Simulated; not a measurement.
Values are calculated unless marked as measured or tabulated.
Species: the bohrium ion Bh2+. Configuration: [Rn] 5f14 6d4 7s1. Level of theory: scalar-relativistic Kohn-Sham, BLYP, spin-unpolarised, spherical densities, point nucleus (a radial shooting solver on a logarithmic mesh with Libxc functionals).

X-ray form factor f0, the Fourier transform of the density (f0(0) = 105):

sin(theta)/lambda (1/angstrom),f0 (electrons)
0.05,103.892
0.1,100.861
0.15,96.583
0.2,91.740
0.25,86.793
0.3,81.983
0.4,73.151
0.5,65.554
0.6,59.161
0.8,49.308
1,42.224
1.25,35.765
1.5,30.779
2,22.931

Run time: the calculation behind this took 0.28 s on one thread (processor not recorded).
